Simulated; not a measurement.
Correlation energies from several functionals, in hartree. Species: Ar3+ [Ne] 3s2 3p3; Cr+ [Ar] 3d5; Sb [Kr] 4d10 5s2 5p3; B3+ [He]. All-electron calculation, non-relativistic Kohn-Sham, PBE, spin-polarised, spherical densities, point nucleus. Program: a radial shooting solver on a logarithmic mesh with Libxc functionals. Every spin shell is full or empty, so the densities are truly spherical. Functionals are evaluated on that one density, not self-consistently.

functional      Ar3+       Cr+       Sb        B3+
PW92         -1.2300   -1.9208  -4.8336   -0.16252
VWN5         -1.2364   -1.9306  -4.8551   -0.16340
PZ           -1.2234   -1.9105  -4.8305   -0.16183
Wigner      -0.71119   -1.1104  -2.6493   -0.10593
Chachiyo     -1.2056   -1.8838  -4.7689   -0.15938
PBEsol      -0.66395   -1.1263  -3.0585  -0.059417
LYP         -0.62046   -1.0069  -2.5542  -0.049926
P86         -0.64586   -1.1054  -3.0653  -0.052683
PW91        -0.62622   -1.0667  -2.9194  -0.055216
AM05         -1.1158   -1.7608  -4.5055   -0.14164
OP (B88)    -0.59355  -0.96900  -2.4749  -0.069175
revTPSS     -0.58411  -0.99751  -2.7364  -0.049735
SCAN        -0.56431  -0.97943  -2.6999  -0.042301
r2SCAN      -0.56992  -0.98609  -2.7166  -0.042301

Run times: 4 timed runs behind this needed 0.06 to 0.2 s of wall time each, on one thread (processor not recorded).
